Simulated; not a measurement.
Polarisabilities and homonuclear dispersion coefficients (atomic units). Code: a radial shooting solver on a logarithmic mesh with Libxc functionals. Model: scalar-relativistic Kohn-Sham, LDA (Slater exchange, Perdew-Wang correlation), spin-polarised, spherical densities, finite nucleus; Fermi nuclear charge, rms radius of each element as measured or else 0.836 A^(1/3) + 0.57 fm. Response by self-consistent Sternheimer equations with the Hartree and adiabatic LDA kernel, the relativistic mass of each level held fixed and spin-orbit coupling left out. "Uncoupled" leaves out the induced potential. Quadrupole and octupole values are given only where no p, d or f shell is open.

[
 {"species": "Ar", "configuration": "[Ar]", "alpha1 (bohr^3)": "12.03", "alpha1, uncoupled": "18.00", "alpha2 (bohr^5)": "61.52", "alpha3 (bohr^7)": "693.0", "C6": "70.68", "C8": "1905", "recommended alpha1": "11.083 +/- 0.007"},
 {"species": "K+", "configuration": "[Ar]", "alpha1 (bohr^3)": "5.743", "alpha1, uncoupled": "8.879", "alpha2 (bohr^5)": "18.18", "alpha3 (bohr^7)": "122.9", "C6": "24.69", "C8": "432.7", "recommended alpha1": "-"},
 {"species": "Ca2+", "configuration": "[Ar]", "alpha1 (bohr^3)": "3.344", "alpha1, uncoupled": "5.255", "alpha2 (bohr^5)": "7.475", "alpha3 (bohr^7)": "35.32", "C6": "11.09", "C8": "141.8", "recommended alpha1": "-"},
 {"species": "Sc3+", "configuration": "[Ar]", "alpha1 (bohr^3)": "2.163", "alpha1, uncoupled": "3.430", "alpha2 (bohr^5)": "3.642", "alpha3 (bohr^7)": "12.96", "C6": "5.731", "C8": "56.59", "recommended alpha1": "-"},
 {"species": "Ti4+", "configuration": "[Ar]", "alpha1 (bohr^3)": "1.495", "alpha1, uncoupled": "2.383", "alpha2 (bohr^5)": "1.974", "alpha3 (bohr^7)": "5.535", "C6": "3.247", "C8": "25.67", "recommended alpha1": "-"},
 {"species": "V5+", "configuration": "[Ar]", "alpha1 (bohr^3)": "1.083", "alpha1, uncoupled": "1.731", "alpha2 (bohr^5)": "1.153", "alpha3 (bohr^7)": "2.629", "C6": "1.966", "C8": "12.76", "recommended alpha1": "-"},
 {"species": "Cr6+", "configuration": "[Ar]", "alpha1 (bohr^3)": "0.8126", "alpha1, uncoupled": "1.301", "alpha2 (bohr^5)": "0.7129", "alpha3 (bohr^7)": "1.353", "C6": "1.252", "C8": "6.804", "recommended alpha1": "-"},
 {"species": "Mn7+", "configuration": "[Ar]", "alpha1 (bohr^3)": "0.6266", "alpha1, uncoupled": "1.004", "alpha2 (bohr^5)": "0.4605", "alpha3 (bohr^7)": "0.7406", "C6": "0.8296", "C8": "3.833", "recommended alpha1": "-"},
 {"species": "Fe8+", "configuration": "[Ar]", "alpha1 (bohr^3)": "0.4941", "alpha1, uncoupled": "0.7910", "alpha2 (bohr^5)": "0.3083", "alpha3 (bohr^7)": "0.4264", "C6": "0.5682", "C8": "2.259", "recommended alpha1": "-"}
]

Recommended values: Schwerdtfeger and Nagle, table of static dipole polarisabilities (2023 update), measured or computed.

Run times: 9 timed runs behind this needed 0.42 to 0.45 s of wall time each (median 0.42 s), on one thread (processor not recorded).
